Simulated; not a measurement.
In2+, configuration [Kr] 4d10 5s1.

Calculated with a radial shooting solver on a logarithmic mesh with Libxc functionals: Dirac Kohn-Sham, PBE, spin-unpolarised, spherical densities, point nucleus.

Energy parts (hartree):
part                        energy
total                  -5882.31012
kinetic                 6181.13525
electron-nucleus      -14244.22182
Hartree                 2340.25778
exchange-correlation    -159.48133

Orbitals (lengths in bohr, moments of r in powers of bohr; <r^-3> diverges for s and p1/2; r(90%) holds 90 % of the orbital's charge):
| orbital | occ. | eigenvalue (hartree) | r(90%) | <r^2> | <r^-3> |
|---|---|---|---|---|---|
| 1s1/2 | 2 | -1019.978 | 0.0534 | 0.001194 | - |
| 2s1/2 | 2 | -153.2395 | 0.198 | 0.01941 | - |
| 2p1/2 | 2 | -142.9449 | 0.178 | 0.01446 | - |
| 2p3/2 | 4 | -135.1951 | 0.185 | 0.01577 | 4019 |
| 3s1/2 | 2 | -29.61768 | 0.513 | 0.1389 | - |
| 3p1/2 | 2 | -25.46417 | 0.511 | 0.1339 | - |
| 3p3/2 | 4 | -24.06434 | 0.527 | 0.1426 | 739.4 |
| 3d3/2 | 4 | -16.72059 | 0.509 | 0.1235 | 115.3 |
| 3d5/2 | 6 | -16.43382 | 0.514 | 0.1261 | 108.0 |
| 4s1/2 | 2 | -5.05796 | 1.23 | 0.8146 | - |
| 4p1/2 | 2 | -3.70209 | 1.33 | 0.9288 | - |
| 4p3/2 | 4 | -3.45782 | 1.37 | 0.9922 | 128.9 |
| 4d3/2 | 4 | -1.36141 | 1.81 | 1.593 | 13.27 |
| 4d5/2 | 6 | -1.32932 | 1.83 | 1.635 | 12.26 |
| 5s1/2 | 1 | -0.86977 | 3.41 | 6.182 | - |

The highest occupied level is 5s1/2 at -23.668 eV. For comparison, the ionisation energy in NIST's Atomic Spectra Database is 28.044 eV (measured). In exact Kohn-Sham theory the highest level is minus the ionisation energy, but local and semilocal functionals leave it too shallow, through self-interaction and a potential that decays too fast; potentials with the right tail come closer. Summed over all electrons, <r^2> = 32.32 bohr^2, which gives a Langevin (diamagnetic) susceptibility term of -25.6 x 10^-6 cm^3/mol. The density falls to 0.001 e/bohr^3 at r = 3.57 bohr.

Beside tabulated values, note that spin-unpolarised runs miss the spin-polarisation part of the exchange energy of open shells.

The calculation behind this took 0.13 s of wall time on one thread (processor not recorded).
